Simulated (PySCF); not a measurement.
These compounds are isomers of formula C$_{6}$H$_{6}$OP$_{2}$.

A. `P1=C(C(C)=O)P=CC=C1`
B. SMILES CC(=O)c1ccpcp1
C. `C=C/P=P/c1ccco1`
D. `InChI=1S/C6H6OP2/c1-5(7)6-4-8-2-3-9-6/h2-4H,1H3`
E. SMILES c1c(C)cpc(C=O)p1

Spectrum 1. ¹H NMR (500 MHz, computed): δ 10.52 (m, 1H), 9.37 (m, 2H), 2.82 (s, 3H). ¹³C{¹H} NMR (computed): δ 203.5 (C), 197.1 (CH), 165.1 (CH), 149.5 (C), 31.3 (CH3).

Spectrum 2. ¹H NMR (500 MHz, computed): δ 10.11 (m, 1H), 10.04 (m, 1H), 9.71 (m, 1H), 2.79 (s, 3H). ¹³C{¹H} NMR (computed): δ 203.5 (C), 175.0 (C), 172.9 (CH), 168.6 (CH), 166.8 (CH), 26.2 (CH3).

Spectrum 3. ¹H NMR (500 MHz, computed): δ 8.34 (m, 1H), 8.14 (m, 1H), 7.88 (m, 1H), 6.86 (m, 1H), 6.82 (m, 1H), 6.46 (m, 1H). ¹³C{¹H} NMR (computed): δ 169.4 (C), 157.1 (CH), 154.4 (CH), 140.9 (CH2), 119.0 (CH), 118.9 (CH).

Spectrum 4. ¹H NMR (500 MHz, computed): δ 9.49 (m, 2H), 8.29 (m, 1H), 2.94 (s, 3H). ¹³C{¹H} NMR (computed): δ 207.7 (C), 202.2 (C), 163.7 (CH), 137.3 (CH), 29.0 (CH3).

Spectrum 5. ¹H NMR (500 MHz, computed): δ 11.25 (m, 1H), 9.40 (m, 1H), 8.64 (m, 1H), 2.71 (s, 3H). ¹³C{¹H} NMR (computed): δ 203.7 (C), 200.9 (CH), 170.7 (C), 161.7 (CH), 138.4 (CH), 26.6 (CH3).

All values are calculated (PySCF 2.14): GFN2-xTB geometry, GIAO PBE0/pcSseg-1 shieldings. Non-relativistic Hamiltonian, a single conformation, rapidly exchanging positions averaged, no solvent.

Shifts are taken against calculated references (same method and geometry level): ¹H (31.72 ppm), ¹³C (186.93 ppm) against TMS. Splittings of carbon signals by F and P are missing where no couplings were computed. Where no couplings were computed, multiplicities follow the n + 1 count of equivalent neighbours, and m marks all less simple cases (inequivalent or close neighbours, rings, F or P nearby). Shifts are as computed. Against solution values, carbons near 30 ppm lie about +3 ppm off and those near 130 ppm about +5 ppm. Of 1211 compounds with measured shifts, 218 miss one by over three times the rms of a fit or turn the order of signals round; such compounds aren't used in these exercises.

Question: Which spectrum belongs to which compound?

Answer: 1–E, 2–D, 3–C, 4–A, 5–B.

- Spectrum 1 (E): 5 ¹³C signals; δC 197.1 is an aldehyde carbonyl carbon; δC 31.3 is a methyl carbon on an aromatic ring.
- Spectrum 2 (D): 6 ¹³C signals; δC 203.5 is a ketone carbonyl carbon; δC 26.2 is a methyl carbon α to a carbonyl.
- Spectrum 3 (C): 6 ¹³C signals; δC 157.1 is an alkene CH; δC 140.9 is a terminal =CH2 carbon.
- Spectrum 4 (A): 5 ¹³C signals; δC 202.2 is a ketone carbonyl carbon; δC 137.3 is an aromatic CH.
- Spectrum 5 (B): 6 ¹³C signals; δC 203.7 is a ketone carbonyl carbon; δC 138.4 is an aromatic CH.

Timing: 5 timed runs behind this (PBE0/pcSseg-1 NMR shielding; inputs of 15 atoms) took 37 s to 2.2 min of wall time each (median 46 s), on one thread of Arm Neoverse V1 (where recorded). Some hosts were shared with other jobs, which can slow a run.
